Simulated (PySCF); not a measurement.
C$_{2}$H$_{6}$ClFGe (SMILES [CH3][Ge]([CH3])([F])[Cl]), singlet, geometry from GFN2-xTB; PySCF with B3LYP/6-31G, IEF-PCM(tetrahydrofuran).

Here is a job for PySCF.
```python
from pyscf import gto, scf, dft, solvent

mol = gto.Mole()
mol.atom = '''
    C     1.78991447   -1.10307186    0.05265901
    Ge    0.04639809   -0.15158912    0.18556666
    C    -1.56585931   -1.04021026    0.94307027
    F     0.37931283    1.16066558    1.34760961
    Cl   -0.41112826    0.86369707   -1.61043203
    H     2.55320922   -0.40579348   -0.28083458
    H     1.71953641   -1.91882714   -0.65923802
    H     2.07105252   -1.49637176    1.02401214
    H    -2.36916300   -0.31358577    1.02525334
    H    -1.88614646   -1.85128415    0.29748338
    H    -1.34219377   -1.43243356    1.92967298
'''
mol.basis = '6-31g'
mol.verbose = 4
mol.build()

mf = dft.RKS(mol)
mf.xc = 'b3lyp'
mf = mf.PCM()
mf.with_solvent.method = 'IEF-PCM'
mf.with_solvent.eps = 7.4257
mf.with_solvent.vdw_scale = 1.1
mf.kernel()
```

It wrote (shortened):

```
PySCF version 2.14.0

[INPUT] verbose = 4
[INPUT] num. atoms = 11
[INPUT] num. electrons = 76
[INPUT] charge = 0
[INPUT] spin (= nelec alpha-beta = 2S) = 0
[INPUT] symmetry False subgroup None
[INPUT] Mole.unit = angstrom
[INPUT] Symbol           X                Y                Z      unit          X                Y                Z       unit  Magmom
[INPUT]  1 C      1.789914470000  -1.103071860000   0.052659010000 AA    3.382448134696  -2.084503711115   0.099511106891 Bohr   0.0
[INPUT]  2 Ge     0.046398090000  -0.151589120000   0.185566660000 AA    0.087679682803  -0.286461920264   0.350670165250 Bohr   0.0
[INPUT]  3 C     -1.565859310000  -1.040210260000   0.943070270000 AA   -2.959045245500  -1.965712503363   1.782144526520 Bohr   0.0
[INPUT]  4 F      0.379312830000   1.160665580000   1.347609610000 AA    0.716797364234   2.193340068409   2.546613085732 Bohr   0.0
[INPUT]  5 Cl    -0.411128260000   0.863697070000  -1.610432030000 AA   -0.776919813469   1.632150916889  -3.043275478927 Bohr   0.0
[INPUT]  6 H      2.553209220000  -0.405793480000  -0.280834580000 AA    4.824866164514  -0.766838540334  -0.530700442507 Bohr   0.0
[INPUT]  7 H      1.719536410000  -1.918827140000  -0.659238020000 AA    3.249452876118  -3.626057774982  -1.245779308701 Bohr   0.0
[INPUT]  8 H      2.071052520000  -1.496371760000   1.024012140000 AA    3.913722052390  -2.827732806933   1.935102492830 Bohr   0.0
[INPUT]  9 H     -2.369163000000  -0.313585770000   1.025253340000 AA   -4.477069214453  -0.592591221861   1.937448020896 Bohr   0.0
[INPUT] 10 H     -1.886146460000  -1.851284150000   0.297483380000 AA   -3.564300240218  -3.498420022248   0.562162114810 Bohr   0.0
[INPUT] 11 H     -1.342193770000  -1.432433560000   1.929672980000 AA   -2.536378631397  -2.706907120036   3.646553442173 Bohr   0.0

nuclear repulsion = 494.300319824034
number of shells = 45
number of NR pGTOs = 226
number of NR cGTOs = 79
basis = 6-31g
ecp = {}

******** <class 'pyscf.solvent._attach_solvent.PCMRKS'> ********
method = PCMRKS
initial guess = minao
damping factor = 0
level_shift factor = 0
DIIS = <class 'pyscf.scf.diis.CDIIS'>
diis_start_cycle = 1
diis_space = 8
diis_damp = 0
SCF conv_tol = 1e-09
SCF conv_tol_grad = None
SCF max_cycles = 50
direct_scf = True
direct_scf_tol = 1e-13
XC library pyscf.dft.libxc version 7.1.2
    S. Lehtola, C. Steigemann, M. J. T. Oliveira, and M. A. L. Marques,  SoftwareX 7, 1–5 (2018)
XC functionals = b3lyp
    P. J. Stephens, F. J. Devlin, C. F. Chabalowski, and M. J. Frisch,  J. Phys. Chem. 98, 11623 (1994)
radial grids:
    Treutler-Ahlrichs [JCP 102, 346 (1995); DOI:10.1063/1.469408] (M4) radial grids

becke partition: Becke, JCP 88, 2547 (1988); DOI:10.1063/1.454033
pruning grids: <function nwchem_prune>
grids dens level: 3
symmetrized grids: False
atomic radii adjust function: <function treutler_atomic_radii_adjust>
small_rho_cutoff = 0
******** <class 'pyscf.solvent.pcm.PCM'> (In testing) ********

WARN: PCM is an experimental feature. It is still in testing.
Features and APIs may be changed in the future.

lebedev_order = 29 (302 grids per sphere)
eps = 7.4257
frozen = False
Set gradient conv threshold to 3.16228e-05
Initial guess from minao.
tot grids = 140872
PCM E_diel = -0.000986447112020931
Solvent Energy = -0.000986447112020931
init E= -2716.1286608786
  HOMO = -0.323627632003129  LUMO = -0.0319205599579244  gap/eV = 7.93775
PCM E_diel = -0.0206992097578684
Solvent Energy = -0.0206992097578684
cycle= 1 E= -2716.49942166366  delta_E= -0.371  |g|= 0.763  |ddm|= 2.94
  HOMO = -0.219368959202779  LUMO = 0.00826444851528674  gap/eV = 6.19422
PCM E_diel = -0.00638419980487137
Solvent Energy = -0.00638419980487137
cycle= 2 E= -2716.3455243979  delta_E= 0.154  |g|= 1.25  |ddm|= 1.98
  HOMO = -0.29268136774002  LUMO = 0.00381267571432931  gap/eV = 8.06801
PCM E_diel = -0.0143330486537288
Solvent Energy = -0.0143330486537288
cycle= 3 E= -2716.62033650751  delta_E= -0.275  |g|= 0.153  |ddm|= 1.21
  HOMO = -0.302807833961627  LUMO = 0.000425025206672203  gap/eV = 8.25139
PCM E_diel = -0.0134946914808565
Solvent Energy = -0.0134946914808565
cycle= 4 E= -2716.6259776079  delta_E= -0.00564  |g|= 0.0282  |ddm|= 0.181
  HOMO = -0.301117081676202  LUMO = 0.00209703264749406  gap/eV = 8.25088
PCM E_diel = -0.013689734454199
Solvent Energy = -0.013689734454199
cycle= 5 E= -2716.62610085331  delta_E= -0.000123  |g|= 0.00894  |ddm|= 0.0213
  HOMO = -0.300958294286877  LUMO = 0.00236177311594687  gap/eV = 8.25376
PCM E_diel = -0.0135998625648737
Solvent Energy = -0.0135998625648737
cycle= 6 E= -2716.6261142805  delta_E= -1.34e-05  |g|= 0.00151  |ddm|= 0.0103
  HOMO = -0.301007121961157  LUMO = 0.00227103050519828  gap/eV = 8.25262
PCM E_diel = -0.0136187762755087
Solvent Energy = -0.0136187762755087
cycle= 7 E= -2716.62611483741  delta_E= -5.57e-07  |g|= 0.000458  |ddm|= 0.00208
  HOMO = -0.301023649837129  LUMO = 0.00225481661942561  gap/eV = 8.25263
PCM E_diel = -0.0136185280648474
Solvent Energy = -0.0136185280648474
cycle= 8 E= -2716.62611487919  delta_E= -4.18e-08  |g|= 7.47e-05  |ddm|= 0.000547
  HOMO = -0.301011836422066  LUMO = 0.00227099318549451  gap/eV = 8.25275
PCM E_diel = -0.013618975207111
Solvent Energy = -0.013618975207111
cycle= 9 E= -2716.62611488076  delta_E= -1.57e-09  |g|= 9.47e-06  |ddm|= 0.00015
  HOMO = -0.301013017458475  LUMO = 0.00226970363854617  gap/eV = 8.25274
PCM E_diel = -0.0136189056665759
Solvent Energy = -0.0136189056665759
cycle= 10 E= -2716.62611488076  delta_E= -9.09e-13  |g|= 1.04e-06  |ddm|= 1.39e-05
  HOMO = -0.301012947422001  LUMO = 0.00226978550924484  gap/eV = 8.25274
PCM E_diel = -0.0136188885585084
Solvent Energy = -0.0136188885585084
Extra cycle  E= -2716.62611488075  delta_E= 7.28e-12  |g|= 1.6e-06  |ddm|= 2.4e-06
converged SCF energy = -2716.62611488075
```
